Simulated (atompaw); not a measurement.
K: PAW (atompaw) pseudisation with PBEsol, scalar-relativistic reference atom.

K, PAW, made with atompaw 4.2.0.5 (PBEsol, scalar-relativistic). Core [Ne], reference 3s2 3p6 4s1 4p0. Waves: 3s (bound): rc 1.55 bohr; 4s (bound): rc 2.20 bohr; 3p (bound): rc 2.35 bohr; 4p (bound, empty): rc 2.50 bohr; 3d channel at 0.05 Ry: rc 2.10 bohr; 3d channel at 1.75 Ry: rc 2.50 bohr. Local part: troulliermartins scheme with l = 3 at 0 Ry, radius 1.90 bohr. Core correction: smooth core density matched at 1.65 bohr. Augmentation charge: sinc compensation charge, radius 2.20 bohr; PAW radius 2.50 bohr; waves and projectors: custom rrkj gramschmidtortho.

All-electron outer shells of the reference configuration (PBEsol, scalar-relativistic, ld1.x):

| shell | level (eV) | outermost node (bohr) | outermost maximum (bohr) |
| --- | --- | --- | --- |
| 2s | -352.86 | 0.11 | 0.32 |
| 2p | -279.90 | – | 0.26 |
| 3s | -35.27 | 0.48 | 1.08 |
| 3p | -18.80 | 0.45 | 1.15 |
| 4s | -2.30 | 1.59 | 4.23 |
| 4p | -0.79 | 1.88 | 5.71 |

(1) Does this generation succeed?

Answers

(1) No. atompaw 4.2.0.5 stopped with "atompaw: The overlap operator has at least one negative eigenvalue!": the overlap operator built from these waves and projectors is not positive definite.

Timing: the atompaw run behind this lasted 1.9 s of wall time on one thread (processor not recorded).
